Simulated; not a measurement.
Basis sets compared for SnHEt3 (C6H16Sn). The state is a singlet with charge 0. Geometry r2SCAN-D4/def2-SVP. The program on 2 threads of AMD EPYC 7R13 on a shared host and a share (18 GiB) of an NVIDIA H100 80GB HBM3; times are rough, and most runs start from earlier orbitals.

```xyz
23

Sn    0.343   -0.064   -0.069
H     2.016   -0.375   -0.395
C    -0.147   -0.865    1.895
C     0.688   -0.266    3.024
H    -0.018   -1.960    1.847
H    -1.223   -0.686    2.060
H     0.419   -0.692    4.006
H     1.766   -0.448    2.877
H     0.553    0.826    3.100
C    -0.859   -1.039   -1.599
C    -0.653   -2.550   -1.663
H    -0.616   -0.565   -2.565
H    -1.915   -0.792   -1.389
H    -1.274   -3.017   -2.447
H     0.396   -2.811   -1.884
H    -0.914   -3.042   -0.711
C     0.014    2.088   -0.109
C     0.395    2.737   -1.438
H     0.589    2.527    0.724
H    -1.051    2.258    0.124
H     0.218    3.827   -1.429
H     1.460    2.584   -1.678
H    -0.188    2.325   -2.279
```

In the def2 sets Sn takes a core potential; there is no spin–orbit coupling.

Binding counts from free atoms (Sn triplet, H doublet, C triplet) in the same basis, without a counterpoise term.

```csv
level,functions,energy (Eh),HOMO (eV),LUMO (eV),binding per atom (eV),wall time
PBE-D4/def2-SVP,190,-452.0286,-5.97,0.35,3.90,4.5 s
PBE0-D4/def2-SVP,190,-452.0968,-7.15,1.27,3.87,2.9 s
```

Problem. Estimate the rows for PBE-D4/def2-TZVP, PBE0-D4/def2-TZVP (with forces).

Solution. 
| level | functions | energy (Eh) | HOMO (eV) | LUMO (eV) | binding per atom (eV) | wall time |
| --- | --- | --- | --- | --- | --- | --- |
| PBE-D4/def2-TZVP | 332 | -452.3016 | -6.03 | -0.09 | 3.88 | 7 s |
| PBE0-D4/def2-TZVP (with forces) | 332 | -452.3601 | -7.16 | 0.72 | 3.85 | 4.8 s |
